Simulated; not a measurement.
Values are calculated unless marked as measured or tabulated.
Neutral mendelevium, configuration [Rn] 5f13 7s1.75 7p0.25 (fractional occupations, a model configuration). Code: a radial shooting solver on a logarithmic mesh with Libxc functionals. Model: scalar-relativistic Kohn-Sham, BP86, spin-polarised, spherical densities, finite nucleus; open shells are filled with parallel spins first (spin-orbit coupling, left out, can overturn this in heavy ions); Fermi nuclear charge, rms radius 5.89 fm (estimated from 0.836 A^(1/3) + 0.57 fm).

Local quantities along the radius. ELF = 1/(1 + alpha^2) is the electron localisation function; alpha = (tau - tau_W)/tau_unif compares the Pauli kinetic energy density with that of the uniform gas (summed over spins); -r V(r) is the screened charge that the Kohn-Sham potential of spin up presents (atomic units); r v_xc is r times the local exchange-correlation potential of spin up (hartree bohr); s = |grad rho|/(2 (3 pi^2)^(1/3) rho^(4/3)) is the reduced gradient. tau is taken from the large components.

r (bohr)	ELF	alpha	-r V(r)	r v_xc	s
0.0005872	1.000	0.01486	100.6	-0.1497	1.238
0.0008216	1.000	0.01748	100.4	-0.1719	1.042
0.00115	1.000	0.02140	100.2	-0.2009	0.8948
0.001609	0.999	0.02756	99.81	-0.2381	0.7907
0.002251	0.999	0.03801	99.31	-0.2835	0.7241
0.003176	0.997	0.05796	98.61	-0.3374	0.6912
0.004444	0.990	0.09853	97.68	-0.3936	0.6920
0.006219	0.964	0.1934	96.43	-0.4468	0.7224
0.008702	0.840	0.4371	94.78	-0.4891	0.7620
0.01218	0.507	0.9860	92.61	-0.5188	0.7225
0.01704	0.336	1.406	89.78	-0.5569	0.4818
0.02384	0.535	0.9320	86.22	-0.6820	0.2876
0.03337	0.743	0.5875	81.74	-0.8381	0.3435
0.04669	0.617	0.7871	76.20	-0.8983	0.4694
0.06534	0.349	1.366	69.54	-0.9048	0.3392
0.09143	0.606	0.8064	61.92	-1.141	0.2090
0.129	0.628	0.7691	53.14	-1.243	0.4052
0.1805	0.326	1.438	43.92	-1.179	0.2679
0.2525	0.682	0.6825	34.75	-1.498	0.2273
0.3534	0.528	0.9462	26.17	-1.401	0.5228
0.4945	0.369	1.308	18.69	-1.284	0.2769
0.692	0.632	0.7631	12.33	-1.466	0.3538
0.9683	0.461	1.081	7.404	-1.360	0.4867
1.355	0.502	0.9967	4.249	-1.258	0.5804
1.896	0.393	1.242	2.428	-1.045	0.9339
2.653	0.140	2.477	1.444	-0.8012	1.243
3.743	0.302	1.521	0.9931	-0.7375	1.164
5.237	0.557	0.8910	0.7345	-0.6602	1.834
7.329	0.129	2.597	0.4894	-0.4747	3.500
10.26	0.016	7.927	0.2912	-0.2893	6.936
14.35	0.002	25.65	0.1647	-0.1645	17.42

On this mesh the ELF has minima near r = 0.017, 0.065, 0.18, 0.42, 0.97, 2.7 bohr, which separate the shells, and maxima near 0.033 (0.74), 0.11 (0.70), 0.30 (0.70), 0.69 (0.63), 1.4 (0.50), 5.2 (0.56).

Self-consistent cycle (total energy in hartree, residual of the potential): 1: -35607.77134, 1e+01; 2: -35613.31605, 8e+00; 3: -35612.26437, 2e+00; 4: -35611.57562, 3e-01; 5: -35611.58838, 2e-01; 6: -35611.60210, 1e-02; 7: -35611.60361, 5e-03; 8: -35611.60360, 3e-03; 9: -35611.60361, 1e-03; 10: -35611.60361, 3e-04; 11: -35611.60361, 3e-05; 12: -35611.60361, 3e-06; 13: -35611.60361, 2e-07; 14: -35611.60361, 1e-07; 15: -35611.60361, 3e-08; 16: -35611.60361, 9e-09.

Cost: the run behind this took 0.53 s of wall time on one thread (processor not recorded).
